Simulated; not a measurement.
All-electron atom: He+ in 2p1 (not the ground configuration). Method: scalar-relativistic Kohn-Sham, SCAN, spin-polarised, spherical densities, finite nucleus; open shells are filled with parallel spins first; meta-GGA in the generalised Kohn-Sham scheme; Gaussian nuclear charge, rms radius 1.6755 fm; computed with a radial shooting solver on a logarithmic mesh with Libxc functionals.

Normalised radial functions P(r) = r R(r), r in bohr:

r	2p up
0.0527	0.0028
0.06386	0.0041
0.07676	0.0058
0.09226	0.0083
0.1118	0.0120
0.1344	0.0169
0.1615	0.0238
0.1957	0.0337
0.2352	0.0469
0.2828	0.0646
0.3426	0.0894
0.4118	0.1208
0.495	0.1608
0.5998	0.2133
0.721	0.2745
0.8667	0.3452
1.05	0.4252
1.262	0.5020
1.517	0.5688
1.838	0.6134
2.21	0.6184
2.656	0.5783
3.218	0.4890
3.869	0.3713
4.65	0.2468
5.634	0.1367
6.773	0.0644
8.141	0.0246

2p up: eigenvalue -9.998 eV, 0 radial nodes, <r> = 2.55 bohr, 90 % of the charge inside 4.06 bohr.

Cost: the calculation behind this needed 0.03 s of wall time on one thread (processor not recorded).
